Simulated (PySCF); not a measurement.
An unknown is described by computed data only.

Formula: C5H10GeSi.

* 1H NMR: chemical shifts (computed TMS as zero) by class: 6.70 (1 H), 6.42 (1 H), 4.40 (2 H), 3.86 (3 H), 3.34 (1 H), 0.17 (2 H) ppm [GIAO CAM-B3LYP/pcSseg-1]
* 13C NMR: chemical shifts (computed TMS as zero) by class: 156.0 (1 C), 138.3 (1 C), 94.3 (1 C), 84.5 (1 C), -13.8 (1 C) ppm [GIAO CAM-B3LYP/pcSseg-1]
* NMR, other nuclei: isotropic shieldings of nuclei other than C and H, by class: 413 (1 Si), 1474 (1 Ge) ppm [GIAO CAM-B3LYP/pcSseg-1]
* Rotational structure: rotational constants A, B, C: 1.676, 1.021, 0.821 GHz [PBE0-D3(BJ)/def2-SVP]
* Dipole: 0.61 D [B3LYP/def2-SVPD]
* Valence photoelectron: vertical ionisation energy: 9.01 eV [ΔSCF B3LYP/def2-SVPD]
* Triplet: lowest triplet excitation (Tamm–Dancoff): 3.25 eV [TDA B3LYP/def2-SVPD]

The electronic properties come from PySCF, for the isolated species, density fitting. Levels stand in brackets. Geometry: PBE0-D3(BJ)/def2-SVP, one conformer, isolated molecule. Relativistic effects, spin–orbit coupling among them, are left out although an element past zinc is present. NMR classes are plain means over equivalent atoms (diastereotopic ones count apart unless rotation or inversion swaps them), as if these changed places fast.

Problem. Propose a structure and show how it fits.

Solution. Numbering: `[CH:1]#[C:2]/[CH:3]=[CH:4]\[GeH2:5][CH2:6][SiH3:7]`. 5 carbons fall into 5 classes; from least to most shielded: alkene CH carbon [C4] (156.0 ppm), alkene CH carbon [C3] (138.3 ppm), terminal alkyne carbon [C1] (94.3 ppm), alkyne carbon [C2] (84.5 ppm), sp3 carbon bound to silicon [C6] (-13.8 ppm). Hydrogen classes from least to most shielded: 1 H on an alkene CH carbon, C4 (6.70 ppm), 1 H on an alkene CH carbon, C3 (6.42 ppm), 2 H on a germanium bonded to 2 C and 2 H, Ge5 (4.40 ppm, a mean of values up to 0.6 ppm apart in this geometry), 3 H on an SiH3 silicon, Si7 (3.86 ppm), 1 H on a terminal alkyne carbon, C1 (3.34 ppm), 2 H on an sp3 carbon bound to silicon, C6 (0.17 ppm, a mean of values up to 1.0 ppm apart in this geometry). The other shieldings belong to: 413 ppm, SiH3 silicon [Si7]; 1474 ppm, germanium bonded to 2 C and 2 H [Ge5]. The first electron is taken from the HOMO, whose largest Löwdin shares are 0.24 on an alkene CH carbon, 0.24 on the terminal alkyne carbon, 0.19 on the alkyne carbon and 0.18 on an alkene CH carbon. The optimised geometry has point group C1 and is an asymmetric top. Structure: `[GeH2](/[CH]=C\C#C)[CH2][SiH3]`. Computed isomers that give other values at the same levels: `C#C[C@H]([GeH3])[SiH2]C=C` (13C chemical shifts (computed TMS as zero) by class: 148.8 (1 C), 144.4 (1 C), 86.9 (1 C), 73.6 (1 C), -3.1 (1 C) ppm); `C#C[Si@@H](C=C)[CH2][GeH3]` (13C chemical shifts (computed TMS as zero) by class: 146.9 (1 C), 145.3 (1 C), 106.0 (1 C), 89.2 (1 C), -13.0 (1 C) ppm); `C#C/C=[CH]/[GeH2][CH2][SiH3]` (13C chemical shifts (computed TMS as zero) by class: 155.0 (1 C), 137.1 (1 C), 88.9 (1 C), 84.9 (1 C), -10.8 (1 C) ppm). The assignments are read from this structure; whether some other isomer fits the data as well wasn't checked. NMR values of atoms bound to Ge lack the spin–orbit term that these neighbours bring.

Conformer computed: `[CH:1]#[C:2]/[CH:3]=[CH:4]\[GeH2:5][CH2:6][SiH3:7]`: C3–C4–Ge5–C6 63°, C4–Ge5–C6–Si7 55°.

Wall-clock times with 17 atoms in the input: CAM-B3LYP/pcSseg-1 NMR shielding (4 runs), 44 to 82 s each; PBE0-D3(BJ)/def2-SVP geometry optimisation, 2.1 min; TDDFT B3LYP/def2-SVPD, 5.1 min. They ran on one thread of Arm Neoverse N1 or Arm Neoverse V1. Each time covers all that its run computed. The hosts were shared with other jobs.
